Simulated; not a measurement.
Task: The table gives one normalised radial function P(r) = r R(r) (large component) of Md83+ in [Ar] (r in bohr). Calculated with a radial shooting solver on a logarithmic mesh with Libxc functionals: Dirac Kohn-Sham, relativistic LDA (MacDonald-Vosko exchange, VWN5 correlation), spin-unpolarised, spherical densities, finite nucleus; Fermi nuclear charge, rms radius 5.89 fm (estimated from 0.836 A^(1/3) + 0.57 fm).

r,P
0.0008493,0.0132
0.00117,0.0236
0.001611,0.0418
0.002236,0.0744
0.003079,0.1292
0.00424,0.2205
0.005839,0.3678
0.008042,0.5939
0.01116,0.9249
0.01537,1.3309
0.02117,1.7310
0.02916,1.9136
0.04015,1.5496
0.05529,0.3734
0.07676,-1.4549
0.1057,-2.8660
0.1456,-2.8420
0.2005,-1.5887
0.2761,-0.4518
0.3832,-0.0499

Which n and l does it have? It may be an empty orbital.

Result: n = 3, l = 1: the number of nodes gives n - l - 1 = 1, the rise at small r points to l (this Dirac orbital starts outside the nucleus as r^gamma with gamma = sqrt((l + 1)^2 - (Z/c)^2) = 1.86; the j = 3/2 orbital of l + 1 starts with the same power, but with a smaller coefficient, and then steepens), and the extent must fit the shell. The curve is that of 3p3/2; the two j differ most near the nucleus, where j = l - 1/2 has the larger amplitude, and in heavy atoms j = l - 1/2 is also the more compact. 3p3/2: eigenvalue -12041.1 eV, 1 radial node at r = 0.0594 bohr, <r> = 0.130 bohr, 90 % of the charge inside 0.193 bohr.

Cost: the calculation behind this took 0.05 s on one thread (processor not recorded).
